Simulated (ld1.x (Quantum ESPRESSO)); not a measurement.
Building the TM semilocal potential for Es (PBE, scalar-relativistic).

- Element: einsteinium
- Generator: ld1.x (Quantum ESPRESSO) 7.5
- Type: norm-conserving Troullier–Martins (semilocal form)
- Functional: PBE
- Relativity: scalar-relativistic
- Frozen core: [Xe] 4f14 5d10
- Valence charge: 21
- Reference configuration: 5f11 6s2 6p6 6d0 7s2 7p0
- Partial waves: 6s (bound): rc 1.35 bohr; 6p (bound): rc 2.10 bohr; 6d (bound, empty): rc 4.15 bohr; 5f (bound): rc 1.45 bohr
- Local potential: the f channel
- Core correction: Bessel-smoothed model core inside 1.00 bohr

Occupied shells without a wave of their own: 7s. They enter only through the test configuration that unscreens the potential, and ld1.x also counts them in the model core charge.

* Cutoffs needed: 140 Ry and 230 Ry (the cutoffs (Ry, on a coarse ladder) from which the occupation-weighted sum of valence levels, in a spherical-Bessel basis at the reference potential, stays within 10 and 1 mRy of its value at 400 Ry)
* Ghost test: no extra level below or beside the all-electron valence levels (s, p, d, f tested); the semilocal form is local in each channel, so this says nothing of the separable form that plane-wave codes build from it (spherical-Bessel basis up to 400 Ry, 20 bohr box)
* Largest excitation error: -997 meV (all-electron minus pseudo) for 5f9 6s2 6p6 6d0 7s0 7p0, out of 7 test configurations

ld1.x takes every shell without a wave as core, so the model core holds the 7s electrons as well and exchange and correlation see them twice. This cancels in the reference configuration, but the file is broken for other ones, and its errors say nothing about a proper core correction.

Time and hardware: the calculation behind this took 2.1 s on one thread (processor not recorded).
